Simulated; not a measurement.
The nuclear charge of the astatine ion At2+ is varied continuously with 83 electrons held in [Hg] 6p3. Calculated with a radial shooting solver on a logarithmic mesh with Libxc functionals: Dirac Kohn-Sham, PBEsol, spin-unpolarised, spherical densities, point nucleus; open shells fill j = l - 1/2 first. By the Hellmann-Feynman theorem dE/dZ = E(electron-nucleus)/Z, the electronic potential at the nucleus.

Z     E (hartree)  E(electron-nucleus)/Z (hartree)   HOMO  e(HOMO) (eV)  <r> HOMO (bohr)
84.5  -22579.5216                         -679.052  6p3/2       -16.586            2.568
84.6  -22647.4931                         -680.380  6p3/2       -17.576            2.539
84.7  -22715.5976                         -681.709  6p3/2       -18.582            2.512
84.8  -22783.8350                         -683.040  6p3/2       -19.601            2.485
84.9  -22852.2056                         -684.372  6p3/2       -20.635            2.460
85    -22920.7095                         -685.706  6p3/2       -21.683            2.435
85.1  -22989.3468                         -687.041  6p3/2       -22.744            2.411
85.2  -23058.1178                         -688.378  6p3/2       -23.819            2.388
85.3  -23127.0226                         -689.717  6p3/2       -24.907            2.366
85.4  -23196.0613                         -691.057  6p3/2       -26.008            2.345
85.5  -23265.2341                         -692.399  6p3/2       -27.123            2.324
85.6  -23334.5412                         -693.743  6p3/2       -28.250            2.303
85.7  -23403.9827                         -695.088  6p3/2       -29.390            2.283
85.8  -23473.5588                         -696.435  6p3/2       -30.543            2.264
85.9  -23543.2697                         -697.783  6p3/2       -31.708            2.245
86    -23613.1155                         -699.134  6p3/2       -32.885            2.227

The central difference of E at Z = 85 is -685.706 hartree, to compare with the third column; the second derivative is -13.3 hartree.

Time and hardware: 16 timed runs behind this took 0.17 to 0.19 s of wall time each (median 0.18 s), on one thread (processor not recorded).
